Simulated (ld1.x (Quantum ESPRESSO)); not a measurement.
# Scattering properties, PAW potential for Cd (Z = 48)

* Element: cadmium
* Generator: ld1.x (Quantum ESPRESSO) 7.5
* Type: PAW
* Functional: PBE
* Relativity: scalar-relativistic
* Frozen core: [Kr]
* Valence charge: 12
* Reference configuration: 4d10 5s1 5p1
* Partial waves: 5s (bound): rcut 1.70, rcutus 2.35 bohr; 5s channel at -0.2 Ry: rcut 1.70, rcutus 2.35 bohr; 5p (bound): rcut 2.65, rcutus 3.65 bohr; 5p channel at 1.15 Ry: rcut 2.65, rcutus 3.65 bohr; 4d (bound): rcut 1.45, rcutus 1.85 bohr; 4d channel at 0.2 Ry: rcut 1.45, rcutus 1.85 bohr
* Local potential: all-electron potential smoothed inside 1.40 bohr (lloc = -1)
* Core correction: Bessel-smoothed model core inside 1.60 bohr
* Augmentation charge: PSQ, inside the norm-conserving radii

The phase is arctan(r·u′/u) with u = r·R(r), unwrapped; energies in Ry, scanned from -3 to 5 Ry. A pole is an energy at which the radial function vanishes at the test radius. The pseudo phase is shifted by a multiple of π to meet the all-electron one at the reference energy, and phase errors are pseudo minus all-electron; the curves can meet again beyond the range given. Levels narrower than the energy grid can be missing from the lists of poles.

```json
{"channel": "s", "radius (bohr)": "3.94", "reference energy (Ry)": "-0.51", "poles, all-electron": "-0.24, 2.87", "poles, pseudo": "-0.24, 2.85", "unbroken range about the reference energy with phases within 0.05 rad": "below 4.5", "phase error 1 Ry above the reference energy (rad)": "-0.000"}
{"channel": "p", "radius (bohr)": "3.94", "reference energy (Ry)": "-0.15", "poles, all-electron": "0.42, 3.68", "poles, pseudo": "0.42", "unbroken range about the reference energy with phases within 0.05 rad": "below 1.8", "phase error 1 Ry above the reference energy (rad)": "-0.001"}
{"channel": "d", "radius (bohr)": "3.94", "reference energy (Ry)": "-1.00", "poles, all-electron": "-0.99, 1.60", "poles, pseudo": "-0.99, 1.59, 4.54", "unbroken range about the reference energy with phases within 0.05 rad": "below 2.7", "phase error 1 Ry above the reference energy (rad)": "+0.000"}
```

Note: ghost state, extra bound levels that the all-electron valence spectrum of the same l lacks: s at -179.8 eV (p not tested). A true bound ghost makes a file unfit for plane-wave use. Its overlap operator is not positive definite in a basis up to 400 Ry (lowest eigenvalue p -277.14), so the file is unfit for use: the generalised eigenproblem breaks down once the basis is large enough, and its test numbers describe a broken file.

Phases in the p channel:

```
E (Ry)  all-electron  pseudo
 -3.00         1.417   1.417
 -2.52         1.401   1.401
 -2.04         1.379   1.379
 -1.56         1.345   1.344
 -1.08         1.280   1.279
 -0.60         1.093   1.092
 -0.12        -0.696  -0.696
  0.36        -1.542  -1.544
  0.84        -1.715  -1.716
  1.32        -1.929  -1.930
  1.80        -3.079  -3.021
  2.28        -4.382  -4.148
  2.76        -4.585  -4.445
  3.24        -4.665  -4.562
  3.72        -4.716  -4.623
  4.20        -4.760  -4.661
  4.68        -4.811  -4.688
```

Time and hardware: the run behind this took 1.6 s on one thread (processor not recorded).
